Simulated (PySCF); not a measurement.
# Computed vibrations of [Ra(H2O)2]2+

[Ra(H2O)2]2+ (singlet). PySCF 2.14.0, RKS PBE0, Ra CRENBL with ECP78, O def2-SVP, H def2-SVP; non-relativistic Hamiltonian with scalar-relativistic core potentials where named; density fitting; no spin-orbit coupling. Central differences of gradients.

```xyz
7

Ra    0.0000    0.0000    0.0000
O     0.0000    0.0000    2.7361
H     0.5371    0.5371    3.3423
H    -0.5371   -0.5371    3.3423
O     0.0000    0.0000   -2.7361
H     0.5371   -0.5371   -3.3423
H    -0.5371    0.5371   -3.3423
```

Run from Python with OMP_NUM_THREADS=2. Where DIIS fails, smearing, a level shift and second-order steps follow.
It took 20 s on 2 threads of AMD EPYC 7R43 64-Core Processor (Zen 3) (shared host).

Problem. What are the harmonic wavenumbers and infrared intensities?

Solution. Modes are labelled in D2d; negative numbers are unstable modes, those under 60 cm⁻¹ near the noise; a finer grid moves soft modes by up to 10 cm⁻¹.
```tsv
cm⁻¹	km/mol	symmetry
-35	–	e
-35	–	e
111	0.0	b1
253	22.0	b2
255	0.0	a1
491	67.9	e
491	67.9	e
537	345.7	e
537	345.7	e
1684	191.5	b2
1685	0.0	a1
3781	388.9	b2
3783	0.0	a1
3840	224.2	e
3840	224.2	e
```

Problem. Is this a minimum?

Solution. Probably not: 2 unstable, though so soft as to be near the noise; the lowest moves the atoms so:
```
Ra   0.01  0.06  0.00
O   -0.06 -0.34  0.00
H   -0.07 -0.42  0.08
H   -0.07 -0.42 -0.08
O   -0.06 -0.34  0.00
H   -0.09 -0.42  0.06
H   -0.09 -0.42 -0.06
```
